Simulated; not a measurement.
In4+, configuration [Kr] 4d9. Calculated with a radial shooting solver on a logarithmic mesh with Libxc functionals: scalar-relativistic Kohn-Sham, r2SCAN, spin-polarised, spherical densities, finite nucleus; open shells are filled with parallel spins first (spin-orbit coupling, left out, can overturn this in heavy ions); meta-GGA in the generalised Kohn-Sham scheme; Fermi nuclear charge, rms radius 4.6156 fm.

Normalised radial functions P(r) = r R(r), r in bohr:

```
   r/bohr * 4s up, o 4s down, + 4d down (the largest magnitude, 1.23, reaches the edge; | marks zero, & curves that meet)
 0.001952                             + &
 0.002888                             +  &
 0.004274                             +   &
 0.006326                             +    &
 0.009362                             +     &
  0.01385                             +     &
   0.0205                             +    &
   0.0301                             +  &
  0.04455                          &  |+
  0.06593                    &        |  +
  0.09758                   &         |     +
   0.1444                            &|         +
   0.2137                             |           +&
   0.3163                             |      +     &
   0.4643                     &  +    |
   0.6872  &       +                  |
    1.017       &                     |
    1.505              +      &       |
    2.228                       +    &|
    3.297                            +&
```

4s up: eigenvalue -171.60 eV, 3 radial nodes at r = 0.0372, 0.149, 0.413 bohr, <r> = 0.846 bohr, 90 % of the charge inside 1.22 bohr. 4s down: eigenvalue -170.45 eV, 3 radial nodes at r = 0.0372, 0.149, 0.413 bohr, <r> = 0.846 bohr, 90 % of the charge inside 1.22 bohr. 4d down: eigenvalue -64.977 eV, 1 radial node at r = 0.401 bohr, <r> = 1.11 bohr, 90 % of the charge inside 1.70 bohr.

Timing: the run behind this took 0.18 s of wall time on one thread (processor not recorded).
